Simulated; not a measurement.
Lr LXXXIX, 15 electrons, occupied as [Ne] 3s2 3p3. All-electron calculation, Dirac Kohn-Sham, PBE, spin-unpolarised, spherical densities, finite nucleus; open shells fill j = l - 1/2 first; Fermi nuclear charge, rms radius 5.95 fm (estimated from 0.836 A^(1/3) + 0.57 fm). Program: a radial shooting solver on a logarithmic mesh with Libxc functionals.

Spin-orbit splittings of the eigenvalues, e(l+1/2) - e(l-1/2), with zeta = 2 splitting/(2l+1) and mean radii in bohr:

shell  occ.  splitting (eV)  zeta (eV)  <r> j=l-1/2  <r> j=l+1/2
2p        6            6965       4643      0.03698      0.04850
3p        3            1907       1272       0.1075       0.1250
3d        0           386.4      154.6       0.1057       0.1107

Run time: the run behind this took 0.07 s on one thread (processor not recorded).
